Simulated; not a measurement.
`C=NB(F)Cl` + H–F → `C=NB(F)F` + HCl at 700 K and 1 bar (ligand exchange at a B–Cl bond).

Isolated molecules relaxed with PBE0-D4/def2-TZVP; ΔE leaves out vibrations. CBS: MP2 limit from def2 TZ/QZ plus the TZ coupled-cluster correction, frozen cores. This one scheme is used for every species. One conformer a species, not always the lowest.

```csv
species,CCSD(T)/CBS energy (Eh),H − E (kJ/mol),S (J/(mol·K))
`C=NB(F)Cl`,-678.42235,159.7,400.9
H–F,-100.39570,45.2,198.5
`C=NB(F)F`,-318.45710,161.8,384.8
HCl,-460.38127,38.4,211.8
```

H − E and S are ideal-gas, rigid-rotor, harmonic terms from PBE0-D4/def2-TZVP, for one conformer and one mirror image of each species. 1 Eh = 2625.50 kJ/mol, R = 8.31446 J/(mol·K).

Question: By hand: ΔE, ΔH, ΔS and ΔG.

Answer: ΔE = (-318.45710) + (-460.38127) − (-678.42235) − (-100.39570) = -0.02032 Eh = -53.4 kJ/mol. Δ(H − E) = 161.8 + 38.4 − 159.7 − 45.2 = -4.7, so ΔH = -58.1 kJ/mol. ΔS = 384.8 + 211.8 − 400.9 − 198.5 = -2.8 J/(mol·K). ΔG = -58.1 − 700 × (-2.8)/1000 = -56.1 kJ/mol.

Question: By hand: the equilibrium constant, and the temperature at which ΔG would vanish if ΔH and ΔS stayed fixed.

Answer: log₁₀ K = −ΔG/(RT ln 10) = 4.2. ΔG = 0 at ΔH/ΔS = 20750 K, far beyond where these terms or the molecules hold.

The number of gas molecules stays the same, so ΔS is small and ΔH decides. A doubt of 5 kJ/mol in ΔE shifts log₁₀ K by 0.4 here. Other conformers and mirror images would add mixing entropy, several J/(mol·K) or more a flexible species. These are equilibria of isolated gas molecules and say nothing of rates. Largest T1 diagnostic: 0.013 (customary marks: 0.02 for closed shells, 0.045 for open ones).

Wall times of runs on species here (2 to 7 atoms): PBE0-D4/def2-TZVP relaxation (4 runs), 0.65 to 42 s each; PBE0-D4/def2-TZVP vibrational analysis (4 runs), 1.2 to 99 s each. They ran on 2 threads of Arm Neoverse V2 (where recorded). Some hosts were shared, so the times are rough. The program was a development build.
